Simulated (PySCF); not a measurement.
Structure problem from calculated spectra and properties.

Formula: C7H6N2.

| Item | Value |
| --- | --- |
| Polarisability | 92.3 au [PBE0/def2-SVPD] |
| Couplings | largest of the computed one-bond spin–spin couplings (means over like bonds): 13C–1H +199.1, 13C–1H +168.8, 13C–1H +168.1, 13C–1H +167.7, 13C–1H +166.2, 15N–1H -112.7 Hz [B3LYP/pcJ-1, spin–dipole term left out] |
| UV, strongest line | among the 10 lowest singlet transitions: S6 at 6.59 eV (188 nm, f = 0.343) [TDDFT PBE0/def2-SVPD] |
| NMR, other nuclei | isotropic shieldings of nuclei other than C and H, by class: -61 (1 N), 73 (1 N) ppm [GIAO KT2/pcSseg-1] |
| Rotational structure | rotational constants A, B, C: 3.996, 1.637, 1.162 GHz [PBE0-D3(BJ)/def2-SVP] |
| 13C NMR | chemical shifts (computed TMS as zero) by class: 131.9 (1 C), 125.6 (1 C), 120.0 (1 C), 118.0 (1 C), 116.1 (1 C), 115.5 (1 C), 103.3 (1 C) ppm [GIAO KT2/pcSseg-1] |
| Dipole | 1.75 D [PBE0/def2-SVPD] |
| UV, first state | lowest singlet excitation: 4.80 eV (258 nm, f = 0.066) [TDDFT PBE0/def2-SVPD] |
| Valence photoelectron | vertical ionisation energy: 8.33 eV [ΔSCF PBE0/def2-SVPD] |

The electronic properties come from PySCF, for the isolated species, density fitting. Levels stand in brackets. Isolated species at its PBE0-D3(BJ)/def2-SVP geometry, gas phase. NMR classes are plain means over equivalent atoms (diastereotopic ones count apart unless rotation or inversion swaps them), as if these changed places fast.

Task: Propose a structure and show how it fits.

Result: Numbering: `[cH:1]1[cH:2][cH:3][c:4]2[nH:5][n:6][cH:7][c:8]2[cH:9]1`. Its formula, C7H6N2, gives 6 degrees of unsaturation: 2 rings and 4 π bonds in the structure found (Kekulé form). 7 carbons fall into 7 classes; from least to most shielded: ring-fusion aromatic carbon [C4] (131.9 ppm), aromatic CH next to a ring nitrogen [C7] (125.6 ppm), aromatic CH carbon [C2] (120.0 ppm), ring-fusion aromatic carbon [C8] (118.0 ppm), aromatic CH carbon [C1] (116.1 ppm), aromatic CH carbon [C9] (115.5 ppm), aromatic CH carbon [C3] (103.3 ppm). The other shieldings belong to: -61 ppm, pyridine-type nitrogen [N6]; 73 ppm, pyrrole-type nitrogen [N5]. The couplings run between: +199.1 Hz, aromatic CH next to a ring nitrogen [C7] and its hydrogen; +168.8 Hz, aromatic CH carbon [C3] and its hydrogen; +168.1 Hz, aromatic CH carbon [C9] and its hydrogen; +167.7 Hz, aromatic CH carbon [C1] and its hydrogen; +166.2 Hz, aromatic CH carbon [C2] and its hydrogen; -112.7 Hz, pyrrole-type nitrogen [N5] and its hydrogen. S1 is mainly HOMO→LUMO (weight 0.84); the largest Löwdin shares of the orbital it empties are 0.18 on the pyrrole-type nitrogen, 0.15 on each of 2 atoms of one kind (aromatic CH carbon) and 0.14 on the aromatic CH next to a ring nitrogen, of the orbital it fills 0.17 on each of 2 atoms of one kind (aromatic CH carbon), 0.16 on the pyridine-type nitrogen and 0.14 on an aromatic CH carbon. The optimised geometry has point group Cs and is an asymmetric top. Structure: `c1ccc2[nH]ncc2c1`. Computed isomers that give other values at the same levels: `Cc1cccc(C#N)n1` (rotational constant A: 3.283 GHz; this holds for the one conformer computed); `CC=C=C(C#N)CC#N` (lowest singlet excitation: 5.13 eV (242 nm, f = 0.001)); `c1ccn2ccnc2c1` (smallest rotational constant: 1.211 GHz; this holds for the one conformer computed). The assignments are read from this structure; whether some other isomer fits the data as well wasn't checked.

Wall times with 15 atoms in the input: KT2/pcSseg-1 NMR shielding, 37 s; B3LYP/pcJ-1 indirect spin-spin coupling, 48 s; PBE0-D3(BJ)/def2-SVP geometry optimisation (3 runs), 50 to 62 s each; TDDFT PBE0/def2-SVPD (2 runs), 55 s to 2.4 min each. They ran on one thread (processor not recorded). The times give a sense of scale, and aren't a controlled comparison.
